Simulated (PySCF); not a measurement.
Molecule: `C1[SiH](Br)CC1`, C3H7BrSi.

Cartesian coordinates in Å; atom numbers follow the order of the lines, from 1:
```xyz
12

Br    2.9910    0.9294   -0.2880
Si    1.0695    0.3496    0.6771
C    -0.4992    1.0861   -0.1121
C    -1.0419   -0.3344   -0.3790
C     0.2099   -1.1800   -0.0611
H     1.3033    0.4541    2.1088
H    -1.1470    1.6941    0.5148
H    -0.3238    1.6407   -1.0331
H    -1.4050   -0.4710   -1.3965
H    -1.8547   -0.5739    0.3051
H     0.6827   -1.5730   -0.9600
H     0.0163   -2.0225    0.5981
```

Frames of a GFN2-xTB Langevin trajectory at 300 K; GIAO PBE0/pcSseg-1 shieldings in PySCF, gas phase, non-relativistic; equivalent atoms averaged within each frame.

δ = σ(ref) − σ, references computed at the same level: 79Br (σ = 2622.05 ppm) vs HBr; 29Si (σ = 349.16 ppm), 13C (σ = 186.93 ppm), 1H (σ = 31.72 ppm) vs TMS. The references are static minima.

Q: How do the shifts (ppm) fluctuate along the trajectory?

A: 
```csv
time (fs),Br1,Si2,C3/C5,C4,H6,H8/H11,H7/H12,H10,H9
optimised geometry,30,26.2,25.9,18.8,6.01,2.09,1.92,2.14,2.33
250,91,37.5,34.9,21.5,7.17,2.92,2.90,2.21,1.54
425,52,29.7,40.0,27.9,6.84,3.12,2.84,2.86,3.58
625,85,40.9,24.3,21.5,6.42,2.39,1.35,2.72,3.36
800,-28,18.9,27.7,14.6,6.04,2.07,2.04,1.62,2.13
1000,81,24.8,27.6,21.4,6.99,2.14,1.97,3.18,3.49
mean of frames,56,30.4,30.9,21.4,6.69,2.53,2.22,2.52,2.82
standard deviation,49,9.0,6.4,4.7,0.46,0.47,0.65,0.61,0.92
```

5 frames give an uncertainty of the mean of about the standard deviation over 2.2 at best, since frames this close in time may not be independent; classical motion lacks zero-point vibration, and the reference would need the same averaging.

Cost: 6 timed runs behind this (PBE0/pcSseg-1 NMR shielding; inputs of 12 atoms) took 6.7 to 25 s of wall time each (median 6.8 s), on one thread of AMD EPYC 9R45 (where recorded). Some hosts were shared with other jobs, which can slow a run.
